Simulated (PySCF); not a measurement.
Ground-state electric properties of a mixed set of molecules.

All values: PBE0/def2-SVPD (PySCF) at GFN2-xTB geometries, gas phase, one conformer each. Core orbitals are frozen in the response; Δα² is half the sum of the squared differences of the principal polarisabilities.

Task: Rank by dipole moment, highest first.
A. `[F:1][SiH:2]([F:3])[CH2:4][SiH2:5][SiH3:6]` with F1–Si2–C4–Si5 71°, Si2–C4–Si5–Si6 -62°
B. `[F:1][C@@H:2]([SiH3:3])[Si@H:4]([F:5])[SiH3:6]` with F1–C2–Si4–F5 173°
C. `[F:1][CH:2]([F:3])[SiH:4]([SiH3:5])[SiH3:6]` with F1–C2–Si4–Si5 60°

Result: A (2.50 D), C (1.92 D), B (0.25 D).

Task: Rank by HOMO energy, lowest first.
A. `F[C@H]([Si@@H]([SiH3])F)[SiH3]`
B. `F[SiH](F)C[SiH2][SiH3]`
C. `FC(F)[SiH]([SiH3])[SiH3]`
D. `n1cc(C=O)ccc1`

Result: B (-8.63 eV), C (-8.41 eV), A (-8.15 eV), D (-7.65 eV).

Task: Rank by polarisability anisotropy Δα, lowest first.
A. `[F:1][CH:2]([F:3])[SiH:4]([SiH3:5])[SiH3:6]` with F1–C2–Si4–Si5 60°
B. `[O:1]=[CH:2][c:3]1[cH:4][cH:5][cH:6][n:7][cH:8]1` with O1–C2–C3–C4 0°
C. `[F:1][SiH:2]([F:3])[CH2:4][SiH2:5][SiH3:6]` with F1–Si2–C4–Si5 71°, Si2–C4–Si5–Si6 -62°
D. `[F:1][C@@H:2]([SiH3:3])[Si@H:4]([F:5])[SiH3:6]` with F1–C2–Si4–F5 173°

Result: C (3.44 Å³), A (4.62 Å³), D (5.99 Å³), B (8.06 Å³).

All values together:

| SMILES | formula | μ (D) | HOMO (eV) | LUMO (eV) | α (Å³) | Δα (Å³) | electrons | α per electron (Å³) |
| --- | --- | --- | --- | --- | --- | --- | --- | --- |
| F[SiH](F)C[SiH2][SiH3] | CH8F2Si3 | 2.50 | -8.63 | -0.28 | 13.75 | 3.44 | 74 | 0.186 |
| O=Cc1cccnc1 | C6H5NO | 1.83 | -7.65 | -2.32 | 11.50 | 8.06 | 56 | 0.205 |
| F[C@@H]([SiH3])[Si@H](F)[SiH3] | CH8F2Si3 | 0.25 | -8.15 | -1.00 | 14.45 | 5.99 | 74 | 0.195 |
| FC(F)[SiH]([SiH3])[SiH3] | CH8F2Si3 | 1.92 | -8.41 | -0.86 | 15.34 | 4.62 | 74 | 0.207 |

Conformers: `[F:1][SiH:2]([F:3])[CH2:4][SiH2:5][SiH3:6]` with F1–Si2–C4–Si5 71°, Si2–C4–Si5–Si6 -62°; `[O:1]=[CH:2][c:3]1[cH:4][cH:5][cH:6][n:7][cH:8]1` with O1–C2–C3–C4 0°; `[F:1][C@@H:2]([SiH3:3])[Si@H:4]([F:5])[SiH3:6]` with F1–C2–Si4–F5 173°; `[F:1][CH:2]([F:3])[SiH:4]([SiH3:5])[SiH3:6]` with F1–C2–Si4–Si5 60°.

Cost: 4 timed runs behind this (TDDFT PBE0/def2-SVPD; inputs of 13 to 14 atoms) needed 21 to 56 s of wall time each, on one thread of various Arm Neoverse and Intel Xeon processors (where recorded). Some hosts were shared with other jobs, which can slow a run.
